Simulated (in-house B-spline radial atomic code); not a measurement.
## Ionising Ra³⁺ with different functionals

Computed with an all-electron radial atomic-structure program (B-spline basis): scalar-relativistic (spin-free X2C) Hamiltonian, Fermi nucleus of rms radius 5.7211 fm, spin-polarised at highest spin, spherical fractional occupations for the functionals, and exact exchange of hybrids averaged over the configuration. The ionisation energy is the difference of two self-consistent energies, [Xe] 4f14 5d10 6s2 6p5 → [Xe] 4f14 5d10 6s2 6p4, without Breit or QED terms; ε is the level of the shell that loses the electron (its least bound occupied spin orbital). There is no spin-orbit coupling in this Hamiltonian.

| method | rung | ΔSCF (eV) | -ε(6p) (eV) |
| --- | --- | --- | --- |
| PBE0 | global hybrid | ? | ? |
| B3LYP | global hybrid | ? | ? |
| TPSSh | global hybrid | 43.89 | 39.35 |
| M06-2X | global hybrid | 43.87 | 42.16 |
| BHandHLYP | global hybrid | 43.84 | 41.45 |
| r2SCAN0 | global hybrid | 43.97 | 40.34 |
| B97-1 | global hybrid | 43.85 | 39.85 |
| HSE06 | range-separated hybrid | 43.90 | 39.72 |
| wB97X | range-separated hybrid | 43.81 | 42.54 |
| CAM-B3LYP | range-separated hybrid | 44.01 | 41.66 |
| LC-wPBE | range-separated hybrid | 43.94 | 43.12 |

Task: What does B3LYP give?

Result: ΔSCF 44.00 eV, and -ε(6p) = 39.91 eV.

Task: What does PBE0 give?

Result: ΔSCF 43.91 eV, and -ε(6p) = 40.18 eV.

Task: Among the functionals, which spreads more, the ΔSCF values or the orbital energies?

Result: The orbital energies: ΔSCF values span about 0.20 eV and the orbital energies 3.77 eV; here energy differences depend much less on the functional than eigenvalues do.

Task: How do they compare with the NIST value?

Result: NIST lists 41 eV ± 1.7 (tabulated theory, ground level to ground level). Errors run from +2.81 to +3.01 eV; all lie within about twice that uncertainty, so the table can't rank the methods.

Timing: 11 timed runs behind this took 1.2 to 11 s of wall time each (median 1.6 s), on one thread (processor not recorded).
